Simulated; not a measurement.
Reaction (redistribution): `O[B-]1(Cl)OC=CC=[O+]1` + `[CH3][Al]([CH3])[CH2]Cl` → `OB(Cl)CCl` + `[CH3][Al-]1([CH3])[O]C=CC=[O+]1`

Gas-phase electronic energies from the program, PBE0-D4/def2-TZVP geometries. CCSD(T)/CBS adds triple-zeta CCSD(T) − MP2 to the extrapolated MP2 energy (def2 sets, frozen cores). DFT in def2-TZVPP. B3LYP here is the variant with VWN-RPA as its local correlation; programs differ in this. One conformer a species, not always the lowest. Close contacts that the SMILES don't draw, and that count in the energies: Cl···Al 2.50 Å in `[CH3][Al]([CH3])[CH2]Cl`.

Q: Is it downhill or uphill in electronic energy at CCSD(T)/CBS, and by how much? (Best estimate.)

A: the program gave: Downhill: ΔE = -141.1 kJ/mol.

Q: What do these levels give: PBE-D4, ωB97X-V, r2SCAN, PBE0, B3LYP, SCS-MP2/def2-TZVPP, CCSD/def2-TZVPP, CCSD(T)/def2-TZVPP, HF/def2-QZVPP, MP2/def2-QZVPP, SCS-MP2/def2-QZVPP, HF/CBS(def2)? (Best estimate.)

A: The calculation gave: PBE-D4 -134.0, ωB97X-V -141.7, r2SCAN -139.5, PBE0 -137.9, B3LYP -151.1, SCS-MP2/def2-TZVPP -145.8, CCSD/def2-TZVPP -145.4, CCSD(T)/def2-TZVPP -140.5, HF/def2-QZVPP -166.6, MP2/def2-QZVPP -141.3, SCS-MP2/def2-QZVPP -147.1, HF/CBS(def2) -166.9 kJ/mol.

Largest T1 diagnostic among the species: 0.017.

In def2-TZVPP, CCSD(T) changes the Hartree–Fock value by +24.2 kJ/mol (the triples alone add +4.9 kJ/mol) and MP2 changes it by +24.4 kJ/mol.

Wall times of runs on species here (8 to 17 atoms): PBE-D4/def2-TZVPP single point (4 runs), 2.1 to 3.9 s each on 2 to 8 threads, plus one NVIDIA H100 GPU for one of the runs; PBE0-D4/def2-TZVP vibrational analysis (2 runs), 2.8 to 3.5 min each on 2 to 8 threads. They ran on various AMD EPYC and Arm Neoverse processors. The hosts and some GPUs were shared with other jobs. The program was a development build.
